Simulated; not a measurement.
The structure below was handed to an optimiser as a first guess. Ge2H6Si2, drawn as [SiH3][Ge@SP3]1=[GeH][SiH2]1.

```xyz
10

Si     2.3248     0.0548    -0.0248
Si    -2.0782    -0.8715     0.1576
Ge    -1.9025     1.2595    -0.1350
Ge     0.0479     0.4562    -0.0504
H      2.8701     0.4103     1.2824
H      2.9328     0.7736    -1.1387
H      2.6873    -1.3747    -0.2272
H     -2.1263    -1.5331     1.4775
H     -2.1705    -1.8155    -0.9658
H     -2.5853     2.6404    -0.3755
```
Charge 0, spin multiplicity 1.

Describe the outcome of relaxing it with PBE0/def2-TZVP, restricted.

After 42 energy evaluations the energy has fallen by 17.2 kcal/mol and the intended bonds are there. The end point (Cs): very flat minimum (lowest mode 20 cm⁻¹; its symmetry is not resolved).

Final geometry:
Bond lengths (Å): Si1–Ge4 2.369, Si1–H5 1.485, Si1–H6 1.484, Si1–H7 1.485, Si2–Ge3 2.334, Si2–Ge4 2.364, Si2–H8 1.491, Si2–H9 1.491, Ge3–Ge4 2.228, Ge3–H10 1.535; angles (°): Ge4–Si1–H5 109.4, Ge4–Si1–H6 108.6, Ge4–Si1–H7 109.4, H5–Si1–H6 110.0, H5–Si1–H7 109.3, H6–Si1–H7 110.0, Ge3–Si2–Ge4 56.6, Ge3–Si2–H8 121.7, Ge3–Si2–H9 121.5, Ge4–Si2–H8 121.3, Ge4–Si2–H9 121.4, H8–Si2–H9 107.2, Si2–Ge3–Ge4 62.4, Si2–Ge3–H10 148.3, Ge4–Ge3–H10 149.3, Si1–Ge4–Si2 150.1, Si1–Ge4–Ge3 148.8, Si2–Ge4–Ge3 61.0.

Another start of this set ends 12.3 kcal/mol lower at this level (bonds 1 Ge–Ge, 2 Ge–H, 4 Ge–Si, 4 H–Si; Cs). Bonds are judged by distance (1.2 times the sum of covalent radii, 1.32 for bridging hydrogen, 1.5 where pieces are held stiffly; atoms across a flat four-ring of two O, N, S or halogen bridges, and doubly bridged s-block atoms, are not joined).
